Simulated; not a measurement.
Th9+, 81 electrons, occupied as [Hg] 6p1. All-electron calculation, Dirac Kohn-Sham, BLYP, spin-unpolarised, spherical densities, point nucleus; open shells fill j = l - 1/2 first. Program: a radial shooting solver on a logarithmic mesh with Libxc functionals.

Normalised radial functions P(r) = r R(r) (large component), r in bohr:

```
   r/bohr * 5f5/2 (the largest magnitude, 0.95, reaches the edge; | marks zero)
 0.001151                             *
 0.001773                             *
 0.002731                             *
  0.00424                             *
 0.006531                             *
  0.01014                             *
  0.01562                             *
  0.02406                             *
  0.03736                             *
  0.05755                             |*
  0.08864                             |   *
   0.1376                             |       *
    0.212                             |            *
   0.3292                             |          *
   0.5071                        *    |
    0.781      *                      |
    1.213  *                          |
    1.868              *              |
    2.877                          *  |
    4.468                             *
```

5f5/2 (empty): eigenvalue -106.01 eV, 1 radial node at r = 0.455 bohr, <r> = 1.24 bohr, 90 % of the charge inside 1.87 bohr.

Time and hardware: the run behind this needed 0.18 s on one thread of Arm Neoverse V2. The host was shared with other jobs.
